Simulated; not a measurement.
Results of a calculation; reference values are marked as such.
Ionisation ladder of holmium, from Ho22+ to Ho43+. Each ion is in the ground configuration listed by NIST, and IE = E(next ion) - E(this ion). Level of theory: scalar-relativistic Kohn-Sham, r2SCAN, spin-polarised, spherical densities, finite nucleus; open shells are filled with parallel spins first (spin-orbit coupling, left out, can overturn this in heavy ions); meta-GGA in the generalised Kohn-Sham scheme; Fermi nuclear charge, rms radius 5.2022 fm (a radial shooting solver on a logarithmic mesh with Libxc functionals).

| species | configuration | E (hartree) | IE, Delta-SCF (eV) | -e(HOMO) (eV) | HOMO | IE, NIST (eV) | kind | error (eV) |
|---|---|---|---|---|---|---|---|---|
| Ho22+ | [Kr] 4d9 | -12424.1298 | 761.70 | 741.90 | 4d down | 755 | theory | +6.7 |
| Ho23+ | [Kr] 4d8 | -12396.1378 | 802.26 | 782.29 | 4d down | 797 | theory | +5.3 |
| Ho24+ | [Kr] 4d7 | -12366.6552 | 843.15 | 823.03 | 4d down | 842 | theory | +1.2 |
| Ho25+ | [Kr] 4d6 | -12335.6700 | 884.31 | 864.08 | 4d down | 885 | theory | -0.7 |
| Ho26+ | [Kr] 4d5 | -12303.1722 | 941.60 | 920.40 | 4d up | 929 | theory | +12.6 |
| Ho27+ | [Kr] 4d4 | -12268.5691 | 985.07 | 963.68 | 4d up | 985 | theory | +0.1 |
| Ho28+ | [Kr] 4d3 | -12232.3685 | 1028.9 | 1007.4 | 4d up | 1029 | theory | -0.1 |
| Ho29+ | [Kr] 4d2 | -12194.5571 | 1073.0 | 1051.4 | 4d up | 1077 | theory | -4.0 |
| Ho30+ | [Kr] 4d1 | -12155.1237 | 1117.4 | 1095.6 | 4d up | 1122 | theory | -4.6 |
| Ho31+ | [Kr] | -12114.0589 | 1319.8 | 1298.0 | 4p | 1300 | theory | +19.8 |
| Ho32+ | [Ar] 3d10 4s2 4p5 | -12065.5589 | 1364.1 | 1342.7 | 4p down | 1346 | theory | +18.1 |
| Ho33+ | [Ar] 3d10 4s2 4p4 | -12015.4288 | 1407.3 | 1386.6 | 4p down | 1395 | theory | +12.3 |
| Ho34+ | [Ar] 3d10 4s2 4p3 | -11963.7118 | 1469.1 | 1446.7 | 4p up | 1443 | theory | +26.1 |
| Ho35+ | [Ar] 3d10 4s2 4p2 | -11909.7238 | 1514.8 | 1492.7 | 4p up | 1545 | theory | -30.2 |
| Ho36+ | [Ar] 3d10 4s2 4p1 | -11854.0554 | 1559.3 | 1538.0 | 4p up | 1598 | theory | -38.7 |
| Ho37+ | [Ar] 3d10 4s2 | -11796.7519 | 1724.8 | 1706.0 | 4s | 1719 | theory | +5.8 |
| Ho38+ | [Ar] 3d10 4s1 | -11733.3663 | 1777.7 | 1758.8 | 4s up | 1774 | semi-emp. | +4.1 |
| Ho39+ | [Ar] 3d10 | -11668.0362 | 3039.7 | 2987.2 | 3d | 3018 | theory | +21.7 |
| Ho40+ | [Ar] 3d9 | -11556.3282 | 3148.1 | 3095.2 | 3d down | 3125 | theory | +23.1 |
| Ho41+ | [Ar] 3d8 | -11440.6365 | 3257.4 | 3204.1 | 3d down | 3238 | theory | +19.4 |
| Ho42+ | [Ar] 3d7 | -11320.9293 | 3367.4 | 3313.7 | 3d down | 3359 | theory | +8.4 |
| Ho43+ | [Ar] 3d6 | -11197.1803 | 3477.9 | 3424.1 | 3d down | 3476 | theory | +1.9 |

Reference values: NIST Atomic Spectra Database (exp. = measured, semi-emp. = semi-empirical, theory = theoretical value adopted there). Errors are taken from the NIST values before rounding. The ionisation energy per charge of the ion left behind rises most, in proportion, at Ho39+ ([Ar] 3d10), from 45.583 to 75.993 eV. Open shells are spherical and high-spin; term and fine-structure splittings are not resolved. Spin-orbit splitting is averaged out at the scalar-relativistic level.

Cost: 23 timed runs behind this took 0.1 to 0.17 s of wall time each (median 0.13 s), on one thread (processor not recorded).
